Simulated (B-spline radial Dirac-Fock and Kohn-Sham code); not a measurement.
## The N4-O23O23 Auger spectrum of Rf²⁺

System: the Rf²⁺ ion, configuration 1s2 2s2 2p6 3s2 3p6 3d10 4s2 4p6 4d10 4f14 5s2 5p6 5d10 5f14 6s2 6p6 7s2 (predicted ground configuration).

Calculated with a radial finite-basis atomic code, using Dirac-Fock (average of configuration) total-energy differences with a finite nucleus, the Breit interaction including its frequency dependence, and self-energy and vacuum-polarisation corrections. The two-hole levels come from diagonalising the Coulomb interaction among the jj configurations; intensities are independent-particle Coulomb rates. Kinetic energies are from the vacuum level. Correlation and solid-state effects are left out.

```tsv
kinetic energy (eV)	J	leading jj holes (weight)	leading LS term (weight)
283.2	0	O2O2 (1.00)	³P0 (0.64)
409.8	2	O2O3 (1.00)	¹D2 (0.68)
413.1	1	O2O3 (1.00)	³P1 (1.00)
530.2	0	O3O3 (1.00)	¹S0 (0.64)
536.9	2	O3O3 (1.00)	³P2 (0.68)
```

The intensity is shared as follows: 409.8 eV 54.5 %, 283.2 eV 27.6 %, 536.9 eV 13.7 %, 413.1 eV 2.5 %, 530.2 eV 1.7 %.

The strongest line, by its leading LS label ¹D2, lies at 409.8 eV. The mean weight of the leading component is 1.00 in jj and 0.73 in LS coupling, so jj labels describe these levels better.

Run: 64 s of CPU time on 1 thread of Neoverse-V1 (shared host), peak memory 0.68 GiB.
